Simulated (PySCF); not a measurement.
**Two-component Hartree-Fock for Bh⁸⁰⁺ (bohrium, charge +80)**

Start: [Ar] 3d9; 3d3/2 filled at m_j = -3/2, -1/2, +1/2, +3/2; 3d5/2 filled at m_j = -3/2, -1/2, +1/2, +3/2, +5/2. Calculated with PySCF 2.14 in an even-tempered Gaussian basis (14 s from 33 bohr⁻², ratio 2.8; 13 p from 43 bohr⁻², ratio 2.8; 8 d from 43 bohr⁻², ratio 2.8; 3 f from 150 bohr⁻², ratio 3): generalised Hartree-Fock with the X2C-1e Hamiltonian and a Gaussian nucleus; one run each with spin-orbit coupling (SO) switched off, then screened by Boettger's factors.

```json
{"spinor shell": "1s1/2", "electrons": "2", "ε, spin-free (eV)": "-176329.1", "ε, screened SO (eV)": "-176118.0", "weight of nominal j (screened SO)": "1.000", "rms radius, screened SO (bohr)": "0.0118"}
{"spinor shell": "2s1/2", "electrons": "2", "ε, spin-free (eV)": "-40110.7", "ε, screened SO (eV)": "-40044.7", "weight of nominal j (screened SO)": "1.000", "rms radius, screened SO (bohr)": "0.0482"}
{"spinor shell": "2p1/2", "electrons": "2", "ε, spin-free (eV)": "-32600.9", "ε, screened SO (eV)": "-39051.6", "weight of nominal j (screened SO)": "1.000", "rms radius, screened SO (bohr)": "0.0396"}
{"spinor shell": "2p3/2", "electrons": "4", "ε, spin-free (eV)": "-32600.9", "ε, screened SO (eV)": "-30626.2", "weight of nominal j (screened SO)": "1.000", "rms radius, screened SO (bohr)": "0.0512"}
{"spinor shell": "3s1/2", "electrons": "2", "ε, spin-free (eV)": "-14755.4", "ε, screened SO (eV)": "-14736.8", "weight of nominal j (screened SO)": "1.000", "rms radius, screened SO (bohr)": "0.122"}
{"spinor shell": "3p1/2", "electrons": "2", "ε, spin-free (eV)": "-12668.0", "ε, screened SO (eV)": "-14303.9", "weight of nominal j (screened SO)": "1.000", "rms radius, screened SO (bohr)": "0.115"}
{"spinor shell": "3p3/2", "electrons": "4", "ε, spin-free (eV)": "-12668.0", "ε, screened SO (eV)": "-12144.8", "weight of nominal j (screened SO)": "1.000", "rms radius, screened SO (bohr)": "0.136"}
{"spinor shell": "3d3/2", "electrons": "4", "ε, spin-free (eV)": "-11311.1", "ε, screened SO (eV)": "-11548.6", "weight of nominal j (screened SO)": "1.000", "rms radius, screened SO (bohr)": "0.116"}
{"spinor shell": "3d5/2", "electrons": "5", "ε, spin-free (eV)": "-11311.1", "ε, screened SO (eV)": "-11149.1", "weight of nominal j (screened SO)": "1.000", "rms radius, screened SO (bohr)": "0.121"}
```

| quantity | spin-free | screened SO |
| --- | --- | --- |
| E (hartree) | -34625.43763 | -34874.75860 |
| M_J | 5/2 | 5/2 |
| ⟨J²⟩ | 8.750 | 8.750 |
| ⟨L²⟩ | 6.000 | 6.363 |
| ⟨S²⟩ | 0.750 | 1.113 |

Each row is a mean over spinors that exchange with the open shell spreads, by up to 41.363 eV (3p3/2).

Breit and QED terms are absent; they matter most for the inner s and p1/2 levels.

Densities and radii are taken from the X2C orbitals without a picture-change correction, which distorts them close to the nucleus.

Without spin-orbit coupling the j labels of p, d and f shells carry no meaning; the spin-free column gives the mean over the occupied spinors of each nl shell.
